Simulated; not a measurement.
C$_{2}$H$_{4}$BrNSi (`C[Si]1(Br)C=N1`). The species carries charge 0 and has multiplicity 1. The geometry is a stationary point of PBE0-D4/def2-TZVP.

```xyz
9

C    -0.261    1.392    0.148
Si   -0.305   -0.446   -0.027
Br   -2.348   -1.224    0.270
C     1.077   -1.542   -0.018
N     0.707   -1.277   -1.221
H    -0.572    1.693    1.149
H     0.754    1.749   -0.036
H    -0.939    1.853   -0.574
H     1.887   -2.197    0.309
```

Question: What is the dipole moment at PBE/def2-TZVPP? (Best estimate.)

Answer: Computed: 2.38 D, with components (0.69, 1.63, 1.59) D in this frame, pointing from negative to positive charge.

Question: And with r2SCAN, B3LYP, ωB97M-V? (Best estimate.)

Answer: The calculation gave: r2SCAN 2.47 D, B3LYP 2.53 D, ωB97M-V 2.57 D.

Question: Give the Mulliken charges with PBE, B3LYP, r2SCAN in def2-TZVPP. (Estimate.)

Answer: The calculation gave: 
```
atom    PBE  B3LYP  r2SCAN
  C1  -0.36  -0.37   -0.30
 Si2   0.28   0.39    0.46
 Br3  -0.18  -0.20   -0.20
  C4   0.01  -0.02   -0.01
  N5  -0.23  -0.28   -0.30
  H6   0.12   0.12    0.09
  H7   0.12   0.12    0.09
  H8   0.12   0.12    0.09
  H9   0.12   0.13    0.08
```

B3LYP here is the variant with VWN-RPA as its local correlation; programs differ in this.

Wall-clock times of runs on this molecule (9 atoms): PBE0-D4/def2-TZVPP single point, 4.7 s; B97M-V/def2-TZVPP single point, 12 s; wB97M-V/def2-TZVPP single point, 15 s; PBE0-D4/def2-TZVP relaxation, 48 s; PBE0-D4/def2-TZVP vibrational analysis, 2.6 min. They ran on 4 threads of Arm Neoverse V1. The hosts were shared with other jobs. The program was a development build.
